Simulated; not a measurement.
Species: Rg I. Configuration: [Hg] 5f14 6p5.75 6d10 7s1.25 (fractional occupations, a model configuration). Method: Dirac Kohn-Sham, LDA (Slater exchange, Perdew-Wang correlation), spin-unpolarised, spherical densities, finite nucleus; open shells are shared between the two j in proportion to 2j + 1; Fermi nuclear charge, rms radius 6.05 fm (estimated from 0.836 A^(1/3) + 0.57 fm); computed with a radial shooting solver on a logarithmic mesh with Libxc functionals.

Radial electron density D(r) = 4 pi r^2 rho(r):

r (bohr)  D(r) (e/bohr)
0.001236          85.46
0.001729          114.8
0.002419          147.1
0.003413          177.8
0.004776          197.1
0.006683          198.0
0.009352          181.9
0.01309           167.4
0.01831           180.5
0.02562           215.2
0.03586           219.6
0.05018           188.7
0.07021           205.1
0.09904           223.5
0.1386            164.9
0.1939            173.0
0.2714            143.7
0.3798            74.82
0.5314            72.09
0.7436            46.17
1.041             24.03
1.456             12.85
2.038             5.858
2.851             1.992
4.022            0.3922
5.628           0.03772
7.876          0.001335

D(r) has 5 maxima, at r = 0.00574, 0.0313, 0.0900, 0.213, 0.491 bohr, and minima at 0.0136, 0.0548, 0.156, 0.421 bohr, inside which lie 2.24, 10.54, 30.38, 63.57 electrons.

Time and hardware: the run behind this took 0.18 s on one thread (processor not recorded).
